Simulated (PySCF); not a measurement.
Isomers of C5H10Cl2Si.

All values: PBE0/pcSseg-1 (PySCF) at GFN2-xTB geometries, gas phase, one conformer each.

Question: Rank by the highest IAO charge on any atom, highest value first.
A. `[Cl:1][CH2:2][SiH2:3][CH2:4][C:5]1([Cl:6])[CH2:7][CH2:8]1` with Cl1–C2–Si3–C4 -63°, C2–Si3–C4–C5 -49°, Si3–C4–C5–Cl6 -55°
B. `[CH3:1][C@@H:2]([Cl:3])[C@H:4]([Cl:5])[C@H:6]1[CH2:7][SiH2:8]1` with C1–C2–C4–Cl5 69°, C2–C4–C6–C7 -163°
C. `[CH2:1]=[CH:2][SiH2:3][C@:4]([CH3:5])([Cl:6])[CH2:7][Cl:8]` with C1–C2–Si3–C4 108°, C2–Si3–C4–C5 -172°, Si3–C4–C7–Cl8 -56°
D. `[CH3:1][C@@H:2]1[SiH2:3][CH2:4][C@@H:5]1[CH:6]([Cl:7])[Cl:8]` with C4–C5–C6–Cl7 71°, C1–C2–Si3–C4 -138°, C2–Si3–C4–C5 13°, Si3–C4–C5–C6 105°, C1–C2–C5–C4 144°

Answer: A (+0.764 e), C (+0.744 e), D (+0.720 e), B (+0.645 e).

Question: Rank by LUMO energy, lowest first.
A. `[Cl:1][CH2:2][SiH2:3][CH2:4][C:5]1([Cl:6])[CH2:7][CH2:8]1` with Cl1–C2–Si3–C4 -63°, C2–Si3–C4–C5 -49°, Si3–C4–C5–Cl6 -55°
B. `[CH2:1]=[CH:2][SiH2:3][C@:4]([CH3:5])([Cl:6])[CH2:7][Cl:8]` with C1–C2–Si3–C4 108°, C2–Si3–C4–C5 -172°, Si3–C4–C7–Cl8 -56°
C. `[CH2:1]=[CH:2][CH2:3][CH2:4][SiH2:5][CH:6]([Cl:7])[Cl:8]` with C1–C2–C3–C4 -119°, C2–C3–C4–Si5 180°, C3–C4–Si5–C6 180°, C4–Si5–C6–Cl7 60°
D. `[CH3:1][C@@H:2]([Cl:3])[C@H:4]([Cl:5])[C@H:6]1[CH2:7][SiH2:8]1` with C1–C2–C4–Cl5 69°, C2–C4–C6–C7 -163°

Answer: B (-0.58 eV), C (-0.27 eV), D (-0.09 eV), A (0.40 eV).

All values together:

| SMILES | μ (D) | HOMO (eV) | LUMO (eV) | lowest IAO charge (e) | highest IAO charge (e) | lowest Hirshfeld charge (e) | highest Hirshfeld charge (e) |
| --- | --- | --- | --- | --- | --- | --- | --- |
| C[C@@H](Cl)[C@H](Cl)[C@H]1C[SiH2]1 | 1.13 | -7.02 | -0.09 | -0.523 (C) | +0.645 (Si) | -0.169 (C) | +0.304 (Si) |
| ClC[SiH2]CC1(Cl)CC1 | 0.66 | -7.73 | 0.40 | -0.537 (C) | +0.764 (Si) | -0.163 (C) | +0.323 (Si) |
| C=C[SiH2][C@](C)(Cl)CCl | 0.38 | -7.88 | -0.58 | -0.427 (C) | +0.744 (Si) | -0.139 (C) | +0.307 (Si) |
| C[C@@H]1[SiH2]C[C@@H]1C(Cl)Cl | 2.14 | -7.85 | 0.01 | -0.543 (C) | +0.720 (Si) | -0.176 (C) | +0.325 (Si) |
| C=CCC[SiH2]C(Cl)Cl | 1.84 | -7.60 | -0.27 | -0.532 (C) | +0.771 (Si) | -0.157 (C) | +0.327 (Si) |

Conformers: `[CH3:1][C@@H:2]([Cl:3])[C@H:4]([Cl:5])[C@H:6]1[CH2:7][SiH2:8]1` with C1–C2–C4–Cl5 69°, C2–C4–C6–C7 -163°; `[Cl:1][CH2:2][SiH2:3][CH2:4][C:5]1([Cl:6])[CH2:7][CH2:8]1` with Cl1–C2–Si3–C4 -63°, C2–Si3–C4–C5 -49°, Si3–C4–C5–Cl6 -55°; `[CH2:1]=[CH:2][SiH2:3][C@:4]([CH3:5])([Cl:6])[CH2:7][Cl:8]` with C1–C2–Si3–C4 108°, C2–Si3–C4–C5 -172°, Si3–C4–C7–Cl8 -56°; `[CH3:1][C@@H:2]1[SiH2:3][CH2:4][C@@H:5]1[CH:6]([Cl:7])[Cl:8]` with C4–C5–C6–Cl7 71°, C1–C2–Si3–C4 -138°, C2–Si3–C4–C5 13°, Si3–C4–C5–C6 105°, C1–C2–C5–C4 144°; `[CH2:1]=[CH:2][CH2:3][CH2:4][SiH2:5][CH:6]([Cl:7])[Cl:8]` with C1–C2–C3–C4 -119°, C2–C3–C4–Si5 180°, C3–C4–Si5–C6 180°, C4–Si5–C6–Cl7 60°.

Time and hardware: 5 timed runs behind this (PBE0/pcSseg-1 NMR shielding; inputs of 18 atoms) took 36 s to 2.1 min of wall time each (median 73 s), on one thread of various Arm Neoverse and Intel Xeon processors. The hosts were shared with other jobs.
